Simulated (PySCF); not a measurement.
## ORD: `InChI=1S/C4H4BrCl2F/c5-2-1(3(2)8)4(6)7/h1-4H/t1-,2+,3+/m0/s1`

Geometry:
```json
{"atom": "F1", "x (Å)": "1.222", "y (Å)": "-0.784", "z (Å)": "-2.029"}
{"atom": "C2", "x (Å)": "0.840", "y (Å)": "-0.694", "z (Å)": "-0.734"}
{"atom": "C3", "x (Å)": "1.191", "y (Å)": "0.551", "z (Å)": "0.011"}
{"atom": "Br4", "x (Å)": "1.725", "y (Å)": "0.400", "z (Å)": "1.842"}
{"atom": "C5", "x (Å)": "-0.240", "y (Å)": "0.293", "z (Å)": "-0.390"}
{"atom": "C6", "x (Å)": "-1.286", "y (Å)": "-0.062", "z (Å)": "0.623"}
{"atom": "Cl7", "x (Å)": "-2.536", "y (Å)": "-1.085", "z (Å)": "-0.132"}
{"atom": "Cl8", "x (Å)": "-2.034", "y (Å)": "1.425", "z (Å)": "1.264"}
{"atom": "H9", "x (Å)": "0.878", "y (Å)": "-1.662", "z (Å)": "-0.249"}
{"atom": "H10", "x (Å)": "1.736", "y (Å)": "1.334", "z (Å)": "-0.496"}
{"atom": "H11", "x (Å)": "-0.613", "y (Å)": "0.899", "z (Å)": "-1.208"}
{"atom": "H12", "x (Å)": "-0.882", "y (Å)": "-0.616", "z (Å)": "1.474"}
```

Theory: PySCF 2.14.0, TDDFT CAM-B3LYP/def2-SVPD circular dichroism and optical rotation, one conformer, gas phase. Geometry: GFN2-xTB.

The molecule is flexible and this is one conformer; a measurement averages over conformers. The calculation is non-relativistic, which matters for the atoms heavier than Zn.

Stereocentres: C2 R, C3 R, C5 S.

(1) What is the specific rotation at 633, 589.3, 546, 436, 405, 365, 355 nm?

(2) And for the mirror image at 589.3 nm?

(3) What is the molar rotation [Φ] = [α]·M/100 of the geometry above at 589.3 nm?

## Answers

(1) [α] in deg dm⁻¹ (g/mL)⁻¹:
| λ (nm) | origin-invariant length gauge | modified velocity gauge | length gauge (centre of mass) | isotropic polarisability (au) |
| --- | --- | --- | --- | --- |
| 633 | +63.3 | +62.0 | +63.5 | 96.5 |
| 589.3 | +74.3 | +72.8 | +74.6 | 96.8 |
| 546 | +88.5 | +86.7 | +88.8 | 97.2 |
| 436 | +152.0 | +148.8 | +152.4 | 99.0 |
| 405 | +183.6 | +179.8 | +184.1 | 99.7 |
| 365 | +243.0 | +238.0 | +243.7 | 101.1 |
| 355 | +262.9 | +257.3 | +263.6 | 101.5 |

(2) -74.3 deg dm⁻¹ (g/mL)⁻¹ (origin-invariant length gauge): the same size and the opposite sign.

(3) With M = 221.88 g/mol, +165.0 deg cm² dmol⁻¹ (origin-invariant length gauge).

The first excitation lies at 5.91 eV (210 nm) with R = +0.9 × 10⁻⁴⁰ esu² cm² (velocity form).

Run time: the PySCF run behind this (12 atoms in its input) took 2.2 min on one thread of Arm Neoverse V2, with a peak memory of 1.2 GiB. The host was shared, so the time is rough.
